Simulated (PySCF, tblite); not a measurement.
Isomers of C4H5ClN2Si. Calculated harmonic vibrations of the isolated species, GFN2-xTB (tblite), most abundant isotopes, no scaling. Against measured fundamentals such values can be off by several per cent, at times by over 20. Modes of hydrogen on silicon can be 10 to 20 % off. One conformer each.

Electronic energies: PBE0/pcSseg-1 single points on the GFN2-xTB geometries (PySCF, gas phase).

| SMILES | electronic energy, lowest = 0 (kJ/mol) |
| --- | --- |
| N#C[SiH](C#N)CCCl | 122.3 |
| [H]/N=C\C(=C\C#N)[SiH2]Cl | 137.2 |
| N#CC[SiH](Cl)CC#N | 0.0 |
| [SiH3]c1cnc(Cl)cn1 | 149.2 |

Question: How do GFN2-xTB zero-point energies change the relative energies?

Answer: 
```csv
SMILES,ZPE (kJ/mol),of it from modes above 1550 cm⁻¹,electronic (kJ/mol),"with ZPE, lowest = 0 (kJ/mol)",lowest mode (cm⁻¹),rings
N#CC[SiH](Cl)CC#N,212.4,113.6,0.0,0.0,29,0
N#C[SiH](C#N)CCCl,212.5,113.3,122.3,122.4,22,0
[H]/N=C\C(=C\C#N)[SiH2]Cl,207.0,117.0,137.2,131.8,3,0
[SiH3]c1cnc(Cl)cn1,204.1,77.7,149.2,140.8,3,1
```

The zero-point energies span 8.4 kJ/mol, from `[SiH3]c1cnc(Cl)cn1` to `N#C[SiH](C#N)CCCl`. The order is unchanged.

Question: And how do the electronic energies of GFN2-xTB itself compare?

Answer: `N#CC[SiH](Cl)CC#N` 54.8; `N#C[SiH](C#N)CCCl` 251.6; `[H]/N=C\C(=C\C#N)[SiH2]Cl` 107.4; `[SiH3]c1cnc(Cl)cn1` 0.0 kJ/mol, lowest = 0. Against the energies above, taken from the same isomer `N#CC[SiH](Cl)CC#N`, the largest difference is 204.0 kJ/mol.

Wall time of the runs with 13 atoms in the input: PBE0/pcSseg-1 NMR shielding in PySCF (4 runs), 29 to 64 s each. They ran on one thread of various Arm Neoverse and Intel Xeon processors. Each time covers all that its run computed. The hosts were shared, so the times are rough.
